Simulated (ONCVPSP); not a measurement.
Scattering properties, ONCV potential for Np (Z = 93)

```
Element                 : neptunium (Np)
Generator               : ONCVPSP 4.0.1
Type                    : optimised norm-conserving Vanderbilt (ONCV)
Functional              : PBEsol
Relativity              : scalar-relativistic
Frozen core             : [Xe] 4f14 5d10
Valence charge          : 15
Reference configuration : 5f4 6s2 6p6 6d1 7s1.5 (charge +0.5)
Partial waves           : 6s+7s: rc 2.40 bohr, ncon 4, nbas 8, qcut 5.8 1/bohr, 2 projectors; 6p: rc 2.70 bohr, ncon 4, nbas 9, qcut 5.9 1/bohr, 1 projector; 6d: rc 2.85 bohr, ncon 3, nbas 7, qcut 3.2 1/bohr, 2 projectors, debl 1.5 Ha; 5f: rc 1.40 bohr, ncon 4, nbas 9, qcut 11.6 1/bohr, 2 projectors, debl 2.5 Ha
Local potential         : polynomial inside 1.35 bohr (lpopt 5, dvloc0 0 Ha)
Core correction         : none
```

The phase is arctan(r·R′/R) of the radial function R(r), unwrapped; energies in Ha, scanned from -3 to 5 Ha. A pole is an energy at which the radial function vanishes at the test radius. The pseudo phase is shifted by a multiple of π to meet the all-electron one at the reference energy, and phase errors are pseudo minus all-electron; the curves can meet again beyond the range given. Levels narrower than the energy grid can be missing from the lists of poles. Where the grid stepped over a known ghost or core level, its pole and its step of π were put in at the level’s energy.

```json
{"channel": "s", "radius (bohr)": "2.43", "reference energy (Ha)": "-0.25", "poles, all-electron": "-1.79, 2.87", "poles, pseudo": "-1.79, 2.83", "unbroken range about the reference energy with phases within 0.05 rad": "below 4.5", "phase error 1 Ha above the reference energy (rad)": "-0.001"}
{"channel": "p", "radius (bohr)": "2.74", "reference energy (Ha)": "-0.99", "poles, all-electron": "-0.78, 2.79", "poles, pseudo": "-1.09, -0.78, 2.76", "unbroken range about the reference energy with phases within 0.05 rad": "-1.1 to 0.2", "phase error 1 Ha above the reference energy (rad)": "+0.030"}
{"channel": "d", "radius (bohr)": "2.89", "reference energy (Ha)": "-0.18", "poles, all-electron": "0.40, 3.72", "poles, pseudo": "0.40, 3.60, 4.82", "unbroken range about the reference energy with phases within 0.05 rad": "below 4.1", "phase error 1 Ha above the reference energy (rad)": "-0.000"}
{"channel": "f", "radius (bohr)": "1.42", "reference energy (Ha)": "-0.27", "poles, all-electron": "1.48", "poles, pseudo": "1.48", "unbroken range about the reference energy with phases within 0.05 rad": "the whole range", "phase error 1 Ha above the reference energy (rad)": "+0.000"}
```

Note: ghosts flagged at negative energy: s at -93.5 eV, p at -29.8 eV; GHOST(+) flagged for d at 121.4 eV. A true bound ghost makes a file unfit for plane-wave use.

Phases in the d channel:

```csv
E (Ha),all-electron,pseudo
-2.98,1.396,1.395
-2.54,1.375,1.375
-2.10,1.347,1.347
-1.66,1.302,1.302
-1.22,1.219,1.218
-0.78,0.985,0.985
-0.34,-0.424,-0.424
0.10,-1.410,-1.410
0.54,-1.623,-1.623
0.98,-1.790,-1.790
1.42,-2.214,-2.214
1.86,-3.973,-3.975
2.30,-4.463,-4.465
2.74,-4.592,-4.595
3.18,-4.658,-4.663
3.62,-4.703,-4.715
4.06,-4.744,-4.789
4.50,-4.788,-7.648
4.94,-4.855,-7.878
```

The phases are scanned on a grid, which can step over a narrow ghost, so a range of agreement may be shorter than given.

The ONCVPSP run behind this took 8.7 s of wall time on one thread (processor not recorded).
